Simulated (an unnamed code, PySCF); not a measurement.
Mean bond length (Å) of eight silicon and germanium compounds: PBE-D3(BJ) beside ωB97X-D3(BJ), computed with the unnamed code and PySCF for isolated molecules in the bases named; differences from unrounded values. The eight are the first of their class met in an unordered collection, after screening for sound electronic states; none was chosen by its value. Each level has its own optimised geometry.

| molecule | basis | ωB97X-D3(BJ) | PBE-D3(BJ) | difference |
|---|---|---|---|---|
| C3H5NOSi, SMILES O[Si@H]1C=CN=C1 | def2-SVP | 1.386 | 1.397 | 0.010 |
| C2H7NSi2, SMILES [SiH2](C#C[SiH3])N | def2-SVP | 1.466 | 1.476 | 0.010 |
| N,N-disilylmethanamine (CH9NSi2), SMILES CN([SiH3])[SiH3] | def2-SVP | 1.435 | 1.447 | 0.012 |
| Si(CCH)2(F)(H) (C₄H₃FSi), SMILES C#C[SiH](F)C#C | def2-SVP | 1.418 | 1.426 | 0.008 |
| Si(F)2(GeH3)(OH) (F₂GeH₄OSi), SMILES [GeH3][Si](O)(F)F | def2-SVP | 1.599 | 1.614 | 0.015 |
| C2H9NOSi2, SMILES CN1C[Si@@H](O)[SiH2]1 | def2-SVP | 1.437 | 1.448 | 0.012 |
| C4H5NSi, SMILES [SiH2]1C(=CC1)C#N | def2-SVP | 1.412 | 1.421 | 0.009 |
| F₂GeH₂S₂, SMILES [F][Ge]([F])([SH])[SH] | def2-SVP | 1.751 | 1.775 | 0.024 |

PBE-D3(BJ) lies below ωB97X-D3(BJ) in 0 and above it in 8 of the eight; the mean signed difference is 0.013 and the largest 0.024 Å.
